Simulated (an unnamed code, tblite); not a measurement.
Species of one formula, C₂H₈Ge (singlet), each relaxed with B3LYP-D4/def2-SVP in the unnamed code.

The xTB rows come from tblite. LC-ωPBE has ω = 0.4 bohr⁻¹. Correlated methods freeze 11 core orbitals; core or outer-core shells of Ge are correlated, in sets that lack core-valence functions.

Other spin states weren't relaxed.

A: GeMe2H2 (C2H8Ge)

B: GeEtH3 (C₂H₈Ge)

Question: Estimate which lies lowest at each level, and how far above it the others are (kcal/mol).

Answer: 
```csv
level,A,B
GFN1-xTB,0.0,1.0
GFN2-xTB,0.2,0.0
HF/STO-3G,0.0,10.7
HF/def2-TZVP,0.0,8.7
PBE-D4/def2-SVP,0.0,7.1
PBE-D4/def2-TZVP,0.0,8.9
r2SCAN-D4/def2-TZVP,0.0,9.5
PBE0-D4/def2-SVP,0.0,7.4
PBE0-D4/def2-TZVP,0.0,9.0
LC-ωPBE/def2-TZVP,0.0,9.2
B2PLYP/def2-TZVP,0.0,9.6
RPA@PBE/def2-TZVP,0.0,9.3
MP2/def2-TZVP,0.0,10.5
CCSD/def2-TZVP,0.0,9.7
CCSD(T)/def2-TZVP,0.0,9.8
```
Point groups (tolerance 0.1 Å): A C2v, B not assigned.

The unnamed code was a development build.
